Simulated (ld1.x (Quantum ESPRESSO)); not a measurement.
# Building the TM potential for Kr (Z = 36) (PBEsol, fully relativistic).

ld1.x (Quantum ESPRESSO) 7.5 input, shortened:

```
&input
   title='Kr', zed=36., rel=2, dft='PBESOL', iswitch=3,
   config='[Ar] 3d10 4s2 4p4 4d-2', rel_dist='average'
 /
 &inputp
   pseudotype=2, tm=.true., lloc=0,
   nlcc=.false.
 /
3
4P  2  1   4.00   0.00  1.20  1.20  0.0
4D  3  2  -2.00   0.05  1.25  1.25  0.0
4S  1  0   2.00   0.00  1.40  1.40  0.0
 &test
   configts(1)='4s2 4p4'
 /
```

Open shells are filled in proportion to 2j + 1 (rel_dist='average').

**Question.** Does the generator finish with these settings?

**Answer.** Yes, a potential is produced and its reference levels are reproduced.

**Question.** Estimate the cutoffs (Ry, on a coarse ladder) from which the occupation-weighted sum of valence levels, in a spherical-Bessel basis at the reference potential, stays within 10 and 1 mRy of its value at 400 Ry.

**Answer.** 80 Ry and 160 Ry.

**Question.** What does a ghost test show?

**Answer.** Ghost states, extra bound levels that the all-electron valence spectrum of the same l lacks: p3/2 at -181.3 eV, d5/2 at -43.4 eV, d3/2 at -35.5 eV. A true bound ghost makes a file unfit for plane-wave use.

**Question.** Which valence shell sets the plane-wave cutoff?

**Answer.** 4p: its level needs 120 Ry to come within 1 mRy, against 70 Ry for 4s.

**Question.** Tests: 4s2 4p6; 4s2 4p5; 4s2 4p3; 4s2 4p5.5; 4s2 4p2; 4s1 4p6. Which has the largest error in its energy relative to the reference configuration, and how large is it?

**Answer.** 4s2 4p2, with +7.9 meV (all-electron minus pseudo) on +86.95 eV.

Run time: the run behind this took 3.9 s of wall time on one thread (processor not recorded).
